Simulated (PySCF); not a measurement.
Compound: C2H6O2Si.
Structure used (PBE0-D3(BJ)/def2-SVP), in Å, numbered top down from 1:
```
atom  x, y, z in Å
C1    -1.8939    0.6923    0.1556
C2    -1.4381   -0.5316   -0.1179
O3    -0.1508   -0.8717   -0.3603
Si4    1.2117   -0.0906    0.1954
O5     1.2919    1.3928   -0.5417
H6    -2.9585    0.8390    0.3415
H7    -1.2339    1.5632    0.1725
H8    -2.1060   -1.3980   -0.1792
H9     1.1181    0.0569    1.6777
H10    2.3464   -0.9681   -0.1941
H11    2.0169    1.9800   -0.3114
```

Computed, not measured: PBE0-D3(BJ)/def2-SVP geometry optimisation, gas phase in PySCF 2.14.0.

Take the most abundant isotopes and a rigid rotor. The values belong to one conformer with, in the numbering `[CH2:1]=[CH:2][O:3][SiH2:4][OH:5]`, C1–C2–O3–Si4 27°, C2–O3–Si4–O5 -68°, O3–Si4–O5–H 179°.

(1) What are A, B and C (MHz)?

(2) What kind of rotor is it?

(3) Is it planar, by Δ = Ic − Ia − Ib?

(4) Give the other two planar moments, Paa and Pbb, and the rms extents of the mass along the axes.

(5) List the rotational levels J(Ka,Kc) to J = 3 (MHz).

(6) Predict some low-J microwave lines.

(7) Estimate the classical rotational partition function at 25 K, 50 K and 100 K.

## Answers

(1) Ia = 68.24, Ib = 174.99, Ic = 222.23 u·Å²; 505379 MHz·u·Å²/I gives A = 7406, B = 2888, C = 2274 MHz.

(2) An asymmetric top; Ray's κ = -0.761.

(3) Not planar: Δ = Ic − Ia − Ib = -21.00 u·Å². For a rigid frame Δ = −2 Σ m c², so Σ m c² = 10.50 u·Å² lies off the ab plane: 3.52 from hydrogen and 6.98 from heavier atoms. The atom farthest from that plane is 1.76 Å away.

(4) Paa = Σ m a² = (Ib + Ic − Ia)/2 = 164.49 and Pbb = Σ m b² = (Ia + Ic − Ib)/2 = 57.74 u·Å². With the mass M = 90.01 u, the rms extents √(P/M) along a, b and c are 1.35, 0.80, 0.34 Å.

(5) Above 0(0,0):
J = 1: 1(0,1) 5162, 1(1,1) 9680, 1(1,0) 10294
J = 2: 2(0,2) 15428, 2(1,2) 19391, 2(1,1) 21233, 2(2,1) 34787, 2(2,0) 34845
J = 3: 3(0,3) 30685, 3(1,3) 33922, 3(1,2) 37602, 3(2,2) 50274, 3(2,1) 50562, 3(3,1) 74434, 3(3,0) 74438
Those of J = 1 are B + C, A + C and A + B.

(6) The dipole components are |μa| = 1.45 D, |μb| = 0.55 D, |μc| = 1.12 D. Intensities carry the squares of the components, which stand as 1.00 : 0.15 : 0.60 (a : b : c). Some lines, for components of 0.1 D or more:

```csv
type,branch,"J(Ka,Kc)",MHz,lower level (cm⁻¹)
a,Q,"2(1,1) ← 2(1,2)",1842,0.647
b,R,"3(1,2) ← 2(2,1)",2815,1.160
c,Q,"3(1,3) ← 3(0,3)",3237,1.024
a,Q,"3(1,2) ← 3(1,3)",3680,1.132
c,Q,"1(1,1) ← 1(0,1)",4518,0.172
a,R,"1(0,1) ← 0(0,0)",5162,0.000
b,R,"2(0,2) ← 1(1,1)",5748,0.323
a,R,"2(1,2) ← 1(1,1)",9710,0.323
a,R,"2(0,2) ← 1(0,1)",10266,0.172
c,R,"1(1,0) ← 0(0,0)",10294,0.000
a,R,"2(1,1) ← 1(1,0)",10938,0.343
c,Q,"3(2,2) ← 3(1,2)",12672,1.254
b,Q,"3(2,1) ← 3(1,2)",12961,1.254
b,Q,"2(2,0) ← 2(1,1)",13613,0.708
b,R,"2(1,2) ← 1(0,1)",14229,0.172
b,Q,"2(2,1) ← 2(1,2)",15396,0.647
a,R,"3(1,2) ← 2(1,1)",16369,0.708
b,Q,"3(3,0) ← 3(2,1)",23875,1.687
c,R,"2(2,0) ← 1(1,0)",24551,0.343
c,R,"2(2,1) ← 1(1,1)",25107,0.323
c,R,"3(2,1) ← 2(1,1)",29330,0.708
b,R,"3(2,1) ← 2(1,2)",31171,0.647
b,R,"3(3,1) ← 2(2,0)",39589,1.162
```

(7) Point group C1, symmetry number σ = 1; q = (√π/σ)·√((kT/h)³/(ABC)), k/h = 20836.6 MHz/K: 3020 at 25 K, 8550 at 50 K, 24200 at 100 K.

PBE0-D3(BJ)/def2-SVP frequencies: not computed here. No vibrational averaging or centrifugal distortion is included, and the geometry carries the error of its method.

Time and hardware: the PBE0-D3(BJ)/def2-SVP geometry optimisation behind this (11 atoms in its input) took 26 s of wall time on one thread (processor not recorded).
